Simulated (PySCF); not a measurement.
Isomers of C7H9Cl, from PBE0-D3(BJ)/def2-SVP geometry optimisation, gas phase (PySCF). One conformer each, no zero-point energy, no frequencies.

Question: Which is lower in electronic energy at this level?
A. 4-chloronortricyclene (`Cl[C@]12C[C@@H]3[C@@H]([C@@H]3C2)C1`): A = 3845, B = 1411, C = 1411 MHz, dipole 1.99 D
B. `[CH3:1][C:2]1=[CH:3][CH2:4][CH2:5][C:6]([Cl:7])=[CH:8]1` with C2–C3–C4–C5 -31°, C3–C4–C5–C6 43°, C4–C5–C6–Cl7 154°, C1–C2–C8–C6 -166°: A = 3011, B = 1163, C = 862.4 MHz, dipole 1.47 D

Answer: A. That is 4-chloronortricyclene, `Cl[C@]12C[C@@H]3[C@H](C1)[C@@H]3C2`, 8.4 kcal/mol below the other.

```csv
SMILES,mapped SMILES,E (Eh),relative (kcal/mol),relative (kJ/mol),dipole (D)
Cl[C@]12C[C@@H]3[C@H](C1)[C@@H]3C2,[Cl:1][C@:2]12[CH2:3][C@@H:4]3[C@H:5]([CH2:6]1)[C@@H:7]3[CH2:8]2,-731.55241,0.0,0.0,1.99
CC1=CCCC(Cl)=C1,[CH3:1][C:2]1=[CH:3][CH2:4][CH2:5][C:6]([Cl:7])=[CH:8]1,-731.53899,8.4,35.2,1.47
```

As drawn, the lower has a three-membered ring, which the higher lacks; the higher has a C=C bond outside aromatic rings, which the lower lacks.

Cost: of two timed runs behind this (PBE0-D3(BJ)/def2-SVP geometry optimisation; inputs of 17 atoms), the shorter took 40 s of wall time and the longer 79 s, on one thread of Arm Neoverse V2 (where recorded). Some hosts were shared, so the times are rough.
